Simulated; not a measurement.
Two structures of C3H17NOSi3, closed shell, reached by relaxing down either side of one saddle point (PBE0-D4/def2-TZVP). Energies are electronic, without zero-point energy. Basis: def2-TZVPP and def2-QZVPP; cores frozen in the correlated methods. Extrapolation: Hartree–Fock as exp(−7.88 √X), correlation as X^−2.97. First:

```
25
angstrom
Si -0.2959 -0.7718 -0.3668
C -0.2933 -1.6596 1.2738
C 0.2228 -1.9425 -1.7330
C -2.0032 -0.1091 -0.7186
N 0.8678 0.5547 -0.3302
Si 2.5619 0.1775 -0.3477
Si 0.4767 2.2302 -0.2556
H -2.3161 1.8799 2.9130
O -1.6438 1.3246 2.5122
H -0.9642 -2.5232 1.2428
H 0.7039 -2.0224 1.5350
H -0.6405 -0.9898 2.0644
H -0.4766 -2.7810 -1.7964
H 0.2318 -1.4375 -2.7024
H 1.2180 -2.3620 -1.5618
H -2.7009 -0.9508 -0.7656
H -2.0577 0.4244 -1.6701
H -2.3393 0.5548 0.0812
H 3.1322 0.2001 -1.7222
H 2.7833 -1.1764 0.2244
H 3.3026 1.1734 0.4739
H 0.3997 2.7428 1.1501
H -0.8184 2.5328 -0.9098
H 1.5559 3.0150 -0.9149
H -0.9073 1.9155 2.3244
```

Second:

```json
{"atom": "Si1", "x (Å)": "-0.9621", "y (Å)": "0.0051", "z (Å)": "-0.7524"}
{"atom": "C2", "x (Å)": "0.5141", "y (Å)": "-1.4498", "z (Å)": "2.8711"}
{"atom": "C3", "x (Å)": "-0.7232", "y (Å)": "-1.7456", "z (Å)": "-1.3197"}
{"atom": "C4", "x (Å)": "-1.7257", "y (Å)": "1.0809", "z (Å)": "-2.0683"}
{"atom": "N5", "x (Å)": "0.5831", "y (Å)": "0.6711", "z (Å)": "-0.2886"}
{"atom": "Si6", "x (Å)": "2.0833", "y (Å)": "-0.0900", "z (Å)": "-0.6980"}
{"atom": "Si7", "x (Å)": "0.6506", "y (Å)": "2.1564", "z (Å)": "0.5980"}
{"atom": "H8", "x (Å)": "-0.4163", "y (Å)": "-1.1519", "z (Å)": "2.3887"}
{"atom": "O9", "x (Å)": "-1.9706", "y (Å)": "-0.0789", "z (Å)": "0.5533"}
{"atom": "H10", "x (Å)": "1.0308", "y (Å)": "-2.1811", "z (Å)": "2.2495"}
{"atom": "H11", "x (Å)": "1.1519", "y (Å)": "-0.5753", "z (Å)": "3.0013"}
{"atom": "H12", "x (Å)": "0.3014", "y (Å)": "-1.8905", "z (Å)": "3.8450"}
{"atom": "H13", "x (Å)": "-1.6806", "y (Å)": "-2.1563", "z (Å)": "-1.6497"}
{"atom": "H14", "x (Å)": "-0.0239", "y (Å)": "-1.8177", "z (Å)": "-2.1569"}
{"atom": "H15", "x (Å)": "-0.3516", "y (Å)": "-2.3733", "z (Å)": "-0.5067"}
{"atom": "H16", "x (Å)": "-2.7043", "y (Å)": "0.7004", "z (Å)": "-2.3720"}
{"atom": "H17", "x (Å)": "-1.0847", "y (Å)": "1.1172", "z (Å)": "-2.9531"}
{"atom": "H18", "x (Å)": "-1.8578", "y (Å)": "2.1085", "z (Å)": "-1.7175"}
{"atom": "H19", "x (Å)": "2.2451", "y (Å)": "-0.2282", "z (Å)": "-2.1716"}
{"atom": "H20", "x (Å)": "2.2197", "y (Å)": "-1.4417", "z (Å)": "-0.0972"}
{"atom": "H21", "x (Å)": "3.1754", "y (Å)": "0.7780", "z (Å)": "-0.1783"}
{"atom": "H22", "x (Å)": "1.2655", "y (Å)": "1.9810", "z (Å)": "1.9400"}
{"atom": "H23", "x (Å)": "-0.7429", "y (Å)": "2.6527", "z (Å)": "0.7785"}
{"atom": "H24", "x (Å)": "1.4232", "y (Å)": "3.1991", "z (Å)": "-0.1292"}
{"atom": "H25", "x (Å)": "-2.4003", "y (Å)": "0.7297", "z (Å)": "0.8339"}
```

**Question.** Which bonds change from the first to the second?

**Answer.** C₃H₁₅NSi₃ (C[Si](C)(C)N([SiH3])[SiH3]) + H₂O → C₂H₁₃NOSi₃ (C[Si](C)(O)N([SiH3])[SiH3]) + CH₄; bonds formed: Si1–O9, C2–H8; bonds broken: Si1–C2, H8–O9.

**Question.** Give the saddle point's structure and its height above each. (To be estimated.)

**Answer.** Computed: 49.66 kcal/mol above the first and 75.55 kcal/mol above the second (CCSD(T) at an estimated basis limit (MP2 extrapolated from triple and quadruple zeta, plus CCSD(T) − MP2 in triple zeta)).
Si1  (-0.479, -0.234, -0.082)
C2  (-0.508, -1.577, 1.681)
C3  (0.081, -1.760, -1.065)
C4  (-2.073, 0.155, -1.000)
N5  (0.893, 0.823, -0.214)
Si6  (2.461, 0.253, -0.687)
Si7  (0.722, 2.506, 0.221)
H8  (-0.909, -0.304, 1.713)
O9  (-1.094, 0.899, 1.420)
H10  (-1.112, -2.373, 1.247)
H11  (0.549, -1.837, 1.638)
H12  (-0.770, -1.524, 2.748)
H13  (-0.739, -2.481, -1.126)
H14  (0.306, -1.445, -2.090)
H15  (0.955, -2.286, -0.675)
H16  (-2.912, -0.384, -0.546)
H17  (-2.009, -0.169, -2.041)
H18  (-2.309, 1.221, -0.979)
H19  (2.552, -0.082, -2.134)
H20  (2.846, -0.959, 0.088)
H21  (3.452, 1.319, -0.388)
H22  (0.991, 2.793, 1.652)
H23  (-0.607, 3.043, -0.169)
H24  (1.733, 3.251, -0.581)
H25  (-2.020, 1.150, 1.369)
(Å)

T1 diagnostic: at most 0.012.

For scale, one of the runs: CCSD(T)/def2-TZVPP, 519 basis functions, launched by `dft run in.yaml --threads 4 --pin off --events-out ev --progress --plain --max-ram 66560MiB --backend cuda --devices 0, --max-vram 37GiB`. Hardware: 4 CPU threads of an AMD EPYC 7R13 and a share of one NVIDIA H100, shared host. Wall time 57 s; peak host memory 2.7 GiB.
